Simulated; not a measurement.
All-electron atom: Fm60+ in [Kr] 4d3.75 4f0.25 (fractional occupations, a model configuration). All-electron calculation, scalar-relativistic Kohn-Sham, LDA (Slater exchange, VWN5 correlation), spin-polarised, spherical densities, point nucleus; open shells are filled with parallel spins first (spin-orbit coupling, left out, can overturn this in heavy ions). Program: a radial shooting solver on a logarithmic mesh with Libxc functionals.

Normalised radial functions P(r) = r R(r), r in bohr:

```
   r/bohr * 4s up, o 4p up (the largest magnitude, 2.34, reaches the edge; | marks zero, & curves that meet)
 0.001845                             |o     *
 0.002645                             |o      *
 0.003761                             | o     *
  0.00539                             |  o    *
 0.007665                             |   o *
   0.0109                             |  *   o
  0.01562                          *  |        o
  0.02221                    *        |           o
  0.03184                 *           |          o
  0.04527                      *      |    o
  0.06489                      o      |     *
  0.09226             o               |                *
   0.1322                   o         |       *
    0.188            *                |           o
   0.2695  *                          |                         o
   0.3832               *             |               o
   0.5493                           * |  o
    0.781                             &
```

4s up: eigenvalue -4886.5 eV, 3 radial nodes at r = 0.0131, 0.0558, 0.149 bohr, <r> = 0.259 bohr, 90 % of the charge inside 0.367 bohr. 4p up: eigenvalue -4340.3 eV, 2 radial nodes at r = 0.0538, 0.157 bohr, <r> = 0.275 bohr, 90 % of the charge inside 0.393 bohr.

Run time: the run behind this took 0.34 s of wall time on one thread of Arm Neoverse N1. The host was shared with other jobs.
